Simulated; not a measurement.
Reactions of C2H6BN, SMILES `BN=CC`.

Computed with an electronic-structure code on PBE0-D4/def2-TZVP structures; ΔE is electronic, products minus reactants. CCSD(T)/CBS adds triple-zeta CCSD(T) − MP2 to the extrapolated MP2 energy (def2 sets, frozen cores). This one scheme is used for every species. Double bonds are as drawn, so ΔE can hold a change between cis and trans. For Br, Ge outer-core shells are correlated without core-valence functions, which leaves a few kJ/mol of doubt a bond. Scalar relativity is left out up to krypton. One conformer a species, not always the lowest. Close contacts that the SMILES don't draw, and that count in the energies: Br···B 2.66 Å in `B[SiH](F)Br`.

Problem. Order these by ΔE at CCSD(T)/CBS, lowest first. (An estimate is asked.)
A. `BN=CC` + `C[SiH2][CH2][GeH3]` → `B[SiH2][CH2][GeH3]` + `C/C=N/C`
B. `BN=CC` + `COCN` → `BNCOC` + `CC=N`
C. `BN=CC` → `[BH3-]C#[N+]C`
D. `BN=CC` + `[OH][Al]([Cl])[Cl]` → `B[O][Al]([Cl])[Cl]` + `CC=N`
E. `BN=CC` + `N=C(O)[SiH3]` → `B/N=C(/O)[SiH3]` + `CC=N`
F. `BN=CC` + `BC` → `BB` + `C/C=N/C`
G. `BN=CC` + `C[SiH](F)Br` → `B[SiH](F)Br` + `C/C=N/C`
H. `BN=CC` + H–F → `BN=CF` + CH₄

Solution. B (-26.3 kJ/mol), D (-17.1 kJ/mol), E (+11.2 kJ/mol), H (+21.1 kJ/mol), C (+118.5 kJ/mol), F (+185.2 kJ/mol), A (+202.0 kJ/mol), G (+214.9 kJ/mol).

Largest T1 diagnostic: 0.015, for `B/N=C(/O)[SiH3]`.

Wall-clock times of runs on species here: PBE0-D4/def2-TZVP vibrational analysis (15 runs), 1.2 s to 2.5 min each. They ran on 2 to 4 threads of various Arm Neoverse and Intel Xeon processors (where recorded). Some shared hosts; development build.
